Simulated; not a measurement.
Input (PBE0/def2-TZVP):

Input:
```yaml
crystal:
  periodic: [false, false, false]
  atoms:
    - {symbol: N, position_ang: [-0.00000000, -0.00000000, -1.03778016]}
    - {symbol: S, position_ang: [0.00000000, 0.00000000, 0.45402882]}
basis:
  gaussian:
    orbitals: def2-TZVP
hamiltonian:
  xc: {name: PBE0}
magnetization: {spin_polarized: true, initial_magnetization: 1}
```

End of the output:

```
integrals: 0.01 GiB planned
426 factors; their error is unknown
mean field: 0.17 GiB planned
mean field evaluation 1: about -12312.2744 eV, gradient 3.8e1 eV
mean field evaluation 2: about -12284.7123 eV, gradient 7.9e1 eV
mean field evaluation 4: about -12318.4393 eV, gradient 2.1e0 eV
mean field evaluation 8: about -12318.4895 eV, gradient 1.1e-1 eV
mean field evaluation 16: about -12318.4899 eV, gradient 1.2e-4 eV
mean field -12318.48988890 eV, -452.6961536448 hartree, gradient 2.7e-5 eV, S^2 0.758565; 0 other end points of the search recorded, 0 dependent functions left out
reference -12318.48990595 eV, -452.6961542715 hartree; 12, 11 occupied and 56, 57 virtual orbitals, 426 factors
Total energy: -12318.48990595 eV, -452.6961542715 hartree
```
